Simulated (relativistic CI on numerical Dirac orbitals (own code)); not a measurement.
Calculated at this level of theory: Dirac-Coulomb-Breit CI, orbitals from a KLI potential per configuration, a model potential for QED, unscaled Slater integrals (own radial code, finite nucleus).

CI space (outside the closed core [Kr]): 4d¹⁰4f¹⁴5s², 4d¹⁰4f¹⁴5s5p, 4d¹⁰4f¹⁴5s5d, 4d¹⁰4f¹⁴5s5f, 4d¹⁰4f¹³5s²5p, 4d¹⁰4f¹⁴5p5d, 4d¹⁰4f¹⁴5s5g, 4d¹⁰4f¹³5s²5d, 4d¹⁰4f¹⁴5s6s, 4d¹⁰4f¹⁴5p5g, 4d¹⁰4f¹⁴5d5f, 4d¹⁰4f¹⁴5s6p, 4d¹⁰4f¹³5s²5f, 4d¹⁰4f¹⁴5s6d, 4d¹⁰4f¹³5s²6s, 4d⁹4f¹⁴5s²5p, 4d¹⁰4f¹⁴5p², 4d¹⁰4f¹³5p³, 4d¹⁰4f¹³5p²5d, 4d¹⁰4f¹⁴5d², 4d¹⁰4f¹³5p5d², 4d¹⁰4f¹³5d³, 4d¹⁰4f¹⁴5f², 4d¹⁰4f¹³5p5f², 4d¹⁰4f¹³5d5f², 4d¹⁰4f¹⁴5p5f, 4d¹⁰4f¹³5p²5f, 4d¹⁰4f¹³5p5d5f, 4d¹⁰4f¹⁴5g², 4d¹⁰4f¹³5p5g², 4d¹⁰4f¹³5d5g², 4d¹⁰4f¹⁴5d5g, 4d¹⁰4f¹³5p5d5g, 4d¹⁰4f¹³5d²5g. Double excitations out of closed p, d and f shells are left out; levels of such configurations are missing from the list, as are those of other unlisted configurations, and high levels can miss mixing partners. These lack a partner that the ground configuration has and come out too high: 4d¹⁰4f¹³5s²6s, 4d⁹4f¹⁴5s²5p, 4d¹⁰4f¹³5s²5f.

At this charge energies of transitions that change n are usually good to better than 1 %, and those within a shell (Δn = 0) to a few per cent.

Outline of the computed level scheme of Cm XXXV. Lowest level of each configuration: 4d¹⁰4f¹⁴5s² ¹S0 at 0.000 eV; 4d¹⁰4f¹⁴5s5p ³P°0 at 67.849 eV; 4d¹⁰4f¹⁴5p² ³P0 at 153.723 eV; 4d¹⁰4f¹³5s²5p ³D3 at 262.803 eV; 4d¹⁰4f¹⁴5s5d ³D1 at 287.776 eV; 4d¹⁰4f¹⁴5p5d ³F°2 at 360.266 eV; 4d¹⁰4f¹⁴5s5f ³F°3 at 449.609 eV; 4d¹⁰4f¹³5s²5d ³P°2 at 481.270 eV.

Some strong electric-dipole decays among the lowest 45 levels: 4d¹⁰4f¹⁴5p5d ³D°1 → 4d¹⁰4f¹⁴5p² ³P0 (1.6e+12 s⁻¹); 4d¹⁰4f¹⁴5s5d ³D2 → 4d¹⁰4f¹⁴5s5p ³P°1 (1.4e+12 s⁻¹); 4d¹⁰4f¹³5s²5d ³H°5 → 4d¹⁰4f¹³5s²5p ³G4 (1.3e+12 s⁻¹); 4d¹⁰4f¹⁴5p² ¹S0 → 4d¹⁰4f¹⁴5s5p ¹P°1 (1.2e+12 s⁻¹); 4d¹⁰4f¹³5s²5d ³P°2 → 4d¹⁰4f¹³5s²5p ³D3 (1.2e+12 s⁻¹); 4d¹⁰4f¹⁴5p5d ³D°3 → 4d¹⁰4f¹⁴5s5d ³D2 (1.1e+12 s⁻¹); 4d¹⁰4f¹³5s²5d ³F°3 → 4d¹⁰4f¹³5s²5p ³D3 (9.6e+11 s⁻¹); 4d¹⁰4f¹⁴5p5d ³F°4 → 4d¹⁰4f¹⁴5s5d ³D3 (9.2e+11 s⁻¹).

LS names give the leading component of a level, which can be under half, so a name can repeat, a term be missing and a line seem to break the LS rules.

Run time: the run behind this took 8.9 s of wall time on one thread of AMD EPYC 9R45 (Zen 5). The host was shared with other jobs, which can slow a run.
